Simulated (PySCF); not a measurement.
PySCF job for Cl2Ge, SMILES [Cl][Ge][Cl] (connectivity only; charge and spin as stated), charge -1, multiplicity 2, PBE/def2-TZVPD. Geometry: r2SCAN-D4/def2-SVPD. The multiplicity is an assumed one; other spin states were not compared. The isomer is the one that the SMILES or the coordinates give; other isomers of the formula were not compared.

```python
import numpy as np
from pyscf import gto, scf, dft, lo
from pyscf.data import radii
from pyscf.prop.polarizability import uks as pol

mol = gto.M(
    atom='''
    Ge    0.00000000    0.00000000    0.79073121
    Cl    0.00000000   -1.79145328   -0.74421761
    Cl    0.00000000    1.79145328   -0.74421761
    ''',
    basis='def2-TZVPD',
    charge=-1,
    spin=1,
    max_memory=1600,
    verbose=4,
)
mf = dft.UKS(mol, xc='pbe').density_fit(auxbasis='def2-universal-jkfit')
mf.grids.level = 3
mf.conv_tol = 1e-10
mf.max_cycle = 100
mf.kernel()
fine, coarse = mf.grids, dft.Grids(mol).set(level=1).build(with_non0tab=True)
for _ in range(3):  # follow internal instabilities
    mf.grids = coarse
    mo, _, stable, _ = mf.stability(return_status=True, nroots=4)
    mf.grids = fine
    if stable:
        break
    mf.kernel(mf.make_rdm1(mo, mf.mo_occ))
mf.analyze()

# [left out here: the lines that compute and print the populations, bond orders and multipoles]
```

Log of the run:

```
PySCF version 2.14.0

[INPUT] verbose = 4
[INPUT] num. atoms = 3
[INPUT] num. electrons = 67
[INPUT] charge = -1
[INPUT] spin (= nelec alpha-beta = 2S) = 1
[INPUT] symmetry False subgroup None
[INPUT] Mole.unit = angstrom
[INPUT] Symbol           X                Y                Z      unit          X                Y                Z       unit  Magmom
[INPUT]  1 Ge     0.000000000000   0.000000000000   0.790731210000 AA    0.000000000000   0.000000000000   1.494265425046 Bohr   0.0
[INPUT]  2 Cl     0.000000000000  -1.791453280000  -0.744217610000 AA    0.000000000000  -3.385356064154  -1.406367459978 Bohr   0.0
[INPUT]  3 Cl     0.000000000000   1.791453280000  -0.744217610000 AA    0.000000000000   3.385356064154  -1.406367459978 Bohr   0.0

nuclear repulsion = 286.736138442306
number of shells = 50
number of NR pGTOs = 250
number of NR cGTOs = 146
basis = def2-TZVPD
ecp = {}


[settings echo left out]
init E= -2996.1301706827
  alpha nocc = 34  HOMO = -0.120036582243053  LUMO = -0.063365208594838
  beta  nocc = 33  HOMO = -0.276337530129858  LUMO = -0.120036582243056

WARN: HOMO -0.120036582243053 >= LUMO -0.120036582243056

cycle= 1 E= -2996.77942145369  delta_E= -0.649  |g|= 0.629  |ddm|= 1.06
  alpha nocc = 34  HOMO = 0.0508263800829987  LUMO = 0.129007204311823
  beta  nocc = 33  HOMO = 0.0157188172687076  LUMO = 0.0801043842389966
  HOMO = 0.050826380083  LUMO = 0.080104384239  gap/eV = 0.79670
cycle= 2 E= -2996.39601405385  delta_E= 0.383  |g|= 1.12  |ddm|= 1.21
  alpha nocc = 34  HOMO = 0.0678357245954331  LUMO = 0.12428295593571
  beta  nocc = 33  HOMO = -0.0496845871831262  LUMO = 0.105728955468589
  HOMO = 0.0678357245954  LUMO = 0.105728955469  gap/eV = 1.03113
cycle= 3 E= -2996.86557252614  delta_E= -0.47  |g|= 0.186  |ddm|= 0.941
  alpha nocc = 34  HOMO = 0.0404239633526089  LUMO = 0.116289599731757
  beta  nocc = 33  HOMO = -0.0619659110197638  LUMO = 0.0808480378972547
  HOMO = 0.0404239633526  LUMO = 0.0808480378973  gap/eV = 1.10000
[...]
spin_pop of  0 Ge 4f-3     -0.00014
spin_pop of  0 Ge 4f-2      0.00000
spin_pop of  0 Ge 4f-1     -0.00001
spin_pop of  0 Ge 4f+0     -0.00000
spin_pop of  0 Ge 4f+1     -0.00004
spin_pop of  0 Ge 4f+2     -0.00018
spin_pop of  0 Ge 4f+3     -0.00009
spin_pop of  1 Cl 1s       -0.00000
spin_pop of  1 Cl 2s       -0.00000
spin_pop of  1 Cl 3s        0.00024
spin_pop of  1 Cl 4s        0.00005
spin_pop of  1 Cl 5s        0.00003
spin_pop of  1 Cl 6s        0.00004
spin_pop of  1 Cl 2px       0.00000
spin_pop of  1 Cl 2py      -0.00000
spin_pop of  1 Cl 2pz      -0.00000
spin_pop of  1 Cl 3px       0.03980
spin_pop of  1 Cl 3py      -0.00631
spin_pop of  1 Cl 3pz      -0.00506
spin_pop of  1 Cl 4px      -0.00020
spin_pop of  1 Cl 4py       0.00001
spin_pop of  1 Cl 4pz      -0.00004
spin_pop of  1 Cl 5px       0.00080
spin_pop of  1 Cl 5py       0.00002
spin_pop of  1 Cl 5pz       0.00002
spin_pop of  1 Cl 6px       0.00109
spin_pop of  1 Cl 6py       0.00002
spin_pop of  1 Cl 6pz       0.00002
spin_pop of  1 Cl 7px       0.00043
spin_pop of  1 Cl 7py       0.00000
spin_pop of  1 Cl 7pz       0.00000
spin_pop of  1 Cl 3dxy      0.00110
spin_pop of  1 Cl 3dyz     -0.00011
spin_pop of  1 Cl 3dz^2    -0.00005
spin_pop of  1 Cl 3dxz      0.00106
spin_pop of  1 Cl 3dx2-y2   -0.00003
spin_pop of  1 Cl 4dxy      0.00002
spin_pop of  1 Cl 4dyz      0.00001
spin_pop of  1 Cl 4dz^2     0.00001
spin_pop of  1 Cl 4dxz      0.00013
spin_pop of  1 Cl 4dx2-y2   -0.00000
spin_pop of  1 Cl 5dxy     -0.00000
spin_pop of  1 Cl 5dyz      0.00002
spin_pop of  1 Cl 5dz^2     0.00000
spin_pop of  1 Cl 5dxz      0.00020
spin_pop of  1 Cl 5dx2-y2   -0.00000
spin_pop of  1 Cl 4f-3     -0.00001
spin_pop of  1 Cl 4f-2      0.00000
spin_pop of  1 Cl 4f-1     -0.00000
spin_pop of  1 Cl 4f+0     -0.00000
spin_pop of  1 Cl 4f+1     -0.00000
spin_pop of  1 Cl 4f+2     -0.00001
spin_pop of  1 Cl 4f+3     -0.00000
spin_pop of  2 Cl 1s       -0.00000
spin_pop of  2 Cl 2s       -0.00000
spin_pop of  2 Cl 3s        0.00024
spin_pop of  2 Cl 4s        0.00005
spin_pop of  2 Cl 5s        0.00003
spin_pop of  2 Cl 6s        0.00004
spin_pop of  2 Cl 2px       0.00000
spin_pop of  2 Cl 2py      -0.00000
spin_pop of  2 Cl 2pz      -0.00000
spin_pop of  2 Cl 3px       0.03980
spin_pop of  2 Cl 3py      -0.00631
spin_pop of  2 Cl 3pz      -0.00506
spin_pop of  2 Cl 4px      -0.00020
spin_pop of  2 Cl 4py       0.00001
spin_pop of  2 Cl 4pz      -0.00004
spin_pop of  2 Cl 5px       0.00080
spin_pop of  2 Cl 5py       0.00002
spin_pop of  2 Cl 5pz       0.00002
spin_pop of  2 Cl 6px       0.00109
spin_pop of  2 Cl 6py       0.00002
spin_pop of  2 Cl 6pz       0.00002
spin_pop of  2 Cl 7px       0.00043
spin_pop of  2 Cl 7py       0.00000
spin_pop of  2 Cl 7pz       0.00000
spin_pop of  2 Cl 3dxy      0.00110
spin_pop of  2 Cl 3dyz     -0.00011
spin_pop of  2 Cl 3dz^2    -0.00005
spin_pop of  2 Cl 3dxz      0.00106
spin_pop of  2 Cl 3dx2-y2   -0.00003
spin_pop of  2 Cl 4dxy      0.00002
spin_pop of  2 Cl 4dyz      0.00001
spin_pop of  2 Cl 4dz^2     0.00001
spin_pop of  2 Cl 4dxz      0.00013
spin_pop of  2 Cl 4dx2-y2   -0.00000
spin_pop of  2 Cl 5dxy     -0.00000
spin_pop of  2 Cl 5dyz      0.00002
spin_pop of  2 Cl 5dz^2     0.00000
spin_pop of  2 Cl 5dxz      0.00020
spin_pop of  2 Cl 5dx2-y2   -0.00000
spin_pop of  2 Cl 4f-3     -0.00001
spin_pop of  2 Cl 4f-2      0.00000
spin_pop of  2 Cl 4f-1     -0.00000
spin_pop of  2 Cl 4f+0     -0.00000
spin_pop of  2 Cl 4f+1     -0.00000
spin_pop of  2 Cl 4f+2     -0.00001
spin_pop of  2 Cl 4f+3     -0.00000
 ** Mulliken Spin Density (per atom)  **
spin density of  0 Ge =      0.93340
spin density of  1 Cl =      0.03330
spin density of  2 Cl =      0.03330
 ** Mulliken pop alpha/beta on meta-lowdin orthogonal AOs **
 ** Mulliken pop       alpha | beta **
pop of  0 Ge 1s        0.99999 | 0.99999
pop of  0 Ge 2s        0.99983 | 0.99983
pop of  0 Ge 3s        0.99945 | 0.99945
pop of  0 Ge 4s        0.94560 | 0.93904
pop of  0 Ge 5s        0.00597 | 0.00550
pop of  0 Ge 6s        0.00080 | 0.00090
pop of  0 Ge 7s        0.00024 | 0.00039
pop of  0 Ge 2px       0.99997 | 0.99997
pop of  0 Ge 2py       0.99997 | 0.99997
pop of  0 Ge 2pz       0.99997 | 0.99997
pop of  0 Ge 3px       0.99994 | 0.99990
pop of  0 Ge 3py       0.99988 | 0.99989
pop of  0 Ge 3pz       0.99989 | 0.99989
pop of  0 Ge 4px       0.97759 | 0.08245
pop of  0 Ge 4py       0.22701 | 0.21551
pop of  0 Ge 4pz       0.31024 | 0.30701
pop of  0 Ge 5px       0.00668 | 0.00005
pop of  0 Ge 5py       0.00292 | 0.00301
pop of  0 Ge 5pz       0.00092 | 0.00103
pop of  0 Ge 6px       0.00066 | 0.00004
pop of  0 Ge 6py       0.00011 | 0.00010
pop of  0 Ge 6pz       0.00010 | 0.00011
pop of  0 Ge 3dxy      0.99959 | 0.99973
pop of  0 Ge 3dyz      0.99957 | 0.99960
pop of  0 Ge 3dz^2     0.99962 | 0.99968
pop of  0 Ge 3dxz      0.99960 | 0.99974
pop of  0 Ge 3dx2-y2    0.99957 | 0.99971
pop of  0 Ge 4dxy      0.00124 | 0.00095
pop of  0 Ge 4dyz      0.00170 | 0.00162
pop of  0 Ge 4dz^2     0.00140 | 0.00129
pop of  0 Ge 4dxz      0.00104 | 0.00073
pop of  0 Ge 4dx2-y2    0.00184 | 0.00122
pop of  0 Ge 5dxy      0.00122 | 0.00098
pop of  0 Ge 5dyz      0.00056 | 0.00050
pop of  0 Ge 5dz^2     0.00120 | 0.00126
pop of  0 Ge 5dxz      0.00397 | 0.00065
pop of  0 Ge 5dx2-y2    0.00152 | 0.00082
pop of  0 Ge 6dxy      0.00008 | 0.00006
pop of  0 Ge 6dyz      0.00021 | 0.00021
pop of  0 Ge 6dz^2     0.00005 | 0.00005
pop of  0 Ge 6dxz      0.00032 | 0.00004
pop of  0 Ge 6dx2-y2    0.00012 | 0.00008
pop of  0 Ge 7dxy      0.00009 | 0.00010
pop of  0 Ge 7dyz      0.00006 | 0.00007
pop of  0 Ge 7dz^2     0.00010 | 0.00013
pop of  0 Ge 7dxz      0.00473 | 0.00003
pop of  0 Ge 7dx2-y2    0.00010 | 0.00010
pop of  0 Ge 4f-3      0.00009 | 0.00023
pop of  0 Ge 4f-2      0.00018 | 0.00018
pop of  0 Ge 4f-1      0.00024 | 0.00025
pop of  0 Ge 4f+0      0.00011 | 0.00012
pop of  0 Ge 4f+1      0.00002 | 0.00006
pop of  0 Ge 4f+2      0.00029 | 0.00048
pop of  0 Ge 4f+3      0.00009 | 0.00018
pop of  1 Cl 1s        0.99999 | 0.99999
pop of  1 Cl 2s        0.99982 | 0.99982
pop of  1 Cl 3s        0.96058 | 0.96033
pop of  1 Cl 4s        0.00190 | 0.00185
pop of  1 Cl 5s        0.00102 | 0.00100
pop of  1 Cl 6s        0.00044 | 0.00040
pop of  1 Cl 2px       0.99995 | 0.99995
pop of  1 Cl 2py       0.99994 | 0.99994
pop of  1 Cl 2pz       0.99994 | 0.99994
pop of  1 Cl 3px       0.99463 | 0.95483
pop of  1 Cl 3py       0.87488 | 0.88119
pop of  1 Cl 3pz       0.90489 | 0.90995
pop of  1 Cl 4px       0.00133 | 0.00152
pop of  1 Cl 4py       0.00112 | 0.00111
pop of  1 Cl 4pz       0.00104 | 0.00108
pop of  1 Cl 5px       0.00091 | 0.00010
pop of  1 Cl 5py       0.00015 | 0.00013
pop of  1 Cl 5pz       0.00012 | 0.00011
pop of  1 Cl 6px       0.00110 | 0.00002
pop of  1 Cl 6py       0.00008 | 0.00006
pop of  1 Cl 6pz       0.00009 | 0.00007
pop of  1 Cl 7px       0.00044 | 0.00001
pop of  1 Cl 7py       0.00005 | 0.00004
pop of  1 Cl 7pz       0.00002 | 0.00002
pop of  1 Cl 3dxy      0.00133 | 0.00023
pop of  1 Cl 3dyz      0.00165 | 0.00176
pop of  1 Cl 3dz^2     0.00039 | 0.00044
pop of  1 Cl 3dxz      0.00129 | 0.00023
pop of  1 Cl 3dx2-y2    0.00061 | 0.00064
pop of  1 Cl 4dxy      0.00003 | 0.00001
pop of  1 Cl 4dyz      0.00010 | 0.00009
pop of  1 Cl 4dz^2     0.00005 | 0.00004
pop of  1 Cl 4dxz      0.00015 | 0.00002
pop of  1 Cl 4dx2-y2    0.00008 | 0.00008
pop of  1 Cl 5dxy      0.00007 | 0.00007
pop of  1 Cl 5dyz      0.00008 | 0.00006
pop of  1 Cl 5dz^2     0.00008 | 0.00008
pop of  1 Cl 5dxz      0.00022 | 0.00003
pop of  1 Cl 5dx2-y2    0.00008 | 0.00008
pop of  1 Cl 4f-3      0.00002 | 0.00003
pop of  1 Cl 4f-2      0.00003 | 0.00003
pop of  1 Cl 4f-1      0.00006 | 0.00007
pop of  1 Cl 4f+0      0.00003 | 0.00003
pop of  1 Cl 4f+1      0.00000 | 0.00001
pop of  1 Cl 4f+2      0.00007 | 0.00008
pop of  1 Cl 4f+3      0.00002 | 0.00002
pop of  2 Cl 1s        0.99999 | 0.99999
pop of  2 Cl 2s        0.99982 | 0.99982
pop of  2 Cl 3s        0.96058 | 0.96033
pop of  2 Cl 4s        0.00190 | 0.00185
pop of  2 Cl 5s        0.00102 | 0.00100
pop of  2 Cl 6s        0.00044 | 0.00040
pop of  2 Cl 2px       0.99995 | 0.99995
pop of  2 Cl 2py       0.99994 | 0.99994
pop of  2 Cl 2pz       0.99994 | 0.99994
pop of  2 Cl 3px       0.99463 | 0.95483
pop of  2 Cl 3py       0.87488 | 0.88119
pop of  2 Cl 3pz       0.90489 | 0.90995
pop of  2 Cl 4px       0.00133 | 0.00152
pop of  2 Cl 4py       0.00112 | 0.00111
pop of  2 Cl 4pz       0.00104 | 0.00108
pop of  2 Cl 5px       0.00091 | 0.00010
pop of  2 Cl 5py       0.00015 | 0.00013
pop of  2 Cl 5pz       0.00012 | 0.00011
pop of  2 Cl 6px       0.00110 | 0.00002
pop of  2 Cl 6py       0.00008 | 0.00006
pop of  2 Cl 6pz       0.00009 | 0.00007
pop of  2 Cl 7px       0.00044 | 0.00001
pop of  2 Cl 7py       0.00005 | 0.00004
pop of  2 Cl 7pz       0.00002 | 0.00002
pop of  2 Cl 3dxy      0.00133 | 0.00023
pop of  2 Cl 3dyz      0.00165 | 0.00176
pop of  2 Cl 3dz^2     0.00039 | 0.00044
pop of  2 Cl 3dxz      0.00129 | 0.00023
pop of  2 Cl 3dx2-y2    0.00061 | 0.00064
pop of  2 Cl 4dxy      0.00003 | 0.00001
pop of  2 Cl 4dyz      0.00010 | 0.00009
pop of  2 Cl 4dz^2     0.00005 | 0.00004
pop of  2 Cl 4dxz      0.00015 | 0.00002
pop of  2 Cl 4dx2-y2    0.00008 | 0.00008
pop of  2 Cl 5dxy      0.00007 | 0.00007
pop of  2 Cl 5dyz      0.00008 | 0.00006
pop of  2 Cl 5dz^2     0.00008 | 0.00008
pop of  2 Cl 5dxz      0.00022 | 0.00003
pop of  2 Cl 5dx2-y2    0.00008 | 0.00008
pop of  2 Cl 4f-3      0.00002 | 0.00003
pop of  2 Cl 4f-2      0.00003 | 0.00003
pop of  2 Cl 4f-1      0.00006 | 0.00007
pop of  2 Cl 4f+0      0.00003 | 0.00003
pop of  2 Cl 4f+1      0.00000 | 0.00001
pop of  2 Cl 4f+2      0.00007 | 0.00008
pop of  2 Cl 4f+3      0.00002 | 0.00002
In total            34.00000 | 33.00000
 [note: PySCF takes these on meta-Lowdin orbitals]
 ** Mulliken atomic charges   ( Nelec_alpha | Nelec_beta ) **
charge of  0Ge =     -0.06311  (    16.49826     15.56486 )
charge of  1Cl =     -0.46844  (     8.75087      8.71757 )
charge of  2Cl =     -0.46844  (     8.75087      8.71757 )

WARN: System has nonzero charge -1; the dipole moment is origin-dependent.
Location of origin: [0. 0. 0.]

Dipole moment(X, Y, Z, Debye): -0.00000,  0.00000,  1.66006
Mulliken charges [ 0.0428 -0.5214 -0.5214] spin [0.9432 0.0284 0.0284]
lowdin charges [-0.1362 -0.4319 -0.4319] spin [0.7614 0.1193 0.1193]
meta_lowdin charges [-0.0631 -0.4684 -0.4684] spin [0.9334 0.0333 0.0333]
bond order Ge1-Cl2: Mayer 0.827, Wiberg (Lowdin) 2.002
bond order Ge1-Cl3: Mayer 0.827, Wiberg (Lowdin) 2.002
bond order Cl2-Cl3: Mayer 0.010, Wiberg (Lowdin) 0.321
dipole / D [-0.      0.      1.6601] traceless quadrupole (Buckingham) / D A [[  7.2339  -0.       0.    ]
 [ -0.     -11.2323  -0.    ]
 [  0.      -0.       3.9985]]
ESP charges [-0.2681 -0.366  -0.366 ]
Isotropic polarizability 94.3910299298
Polarizability anisotropy 19.356170018
```

The calculation finished and met its thresholds.

Cost: very roughly 4 core-minutes.
